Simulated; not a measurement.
The nuclear charge of the nobelium ion No2+ is varied continuously with 100 electrons held in [Rn] 5f14. Method: scalar-relativistic Kohn-Sham, r2SCAN, spin-polarised, spherical densities, finite nucleus; meta-GGA in the generalised Kohn-Sham scheme; Fermi nuclear charge, rms radius 5.9 fm (estimated from 0.836 A^(1/3) + 0.57 fm); computed with a radial shooting solver on a logarithmic mesh with Libxc functionals. By the Hellmann-Feynman theorem dE/dZ = E(electron-nucleus)/Z, the electronic potential at the nucleus (averaged over a nucleus of fixed radius). The scalar-relativistic energy here is not variational (the density holds large components alone), so the two differ by a part that grows with Z.

| Z | E (hartree) | E(electron-nucleus)/Z (hartree) | HOMO | e(HOMO) (eV) | <r> HOMO (bohr) |
|---|---|---|---|---|---|
| 101 | -35612.4259 | -909.843 | 5f | -6.807 | 1.136 |
| 101.5 | -36076.7548 | -918.115 | 5f | -13.483 | 1.084 |
| 102 | -36545.3890 | -926.438 | 5f | -20.958 | 1.043 |
| 102.5 | -37018.3590 | -934.819 | 5f | -29.075 | 1.009 |
| 103 | -37495.6986 | -943.264 | 5f | -37.752 | 0.9789 |

The central difference of E at Z = 102 is -941.604 hartree, to compare with the third column; the second derivative is -17.3 hartree.

Timing: 5 timed runs behind this took 0.33 to 0.35 s of wall time each (median 0.33 s), on one thread (processor not recorded).
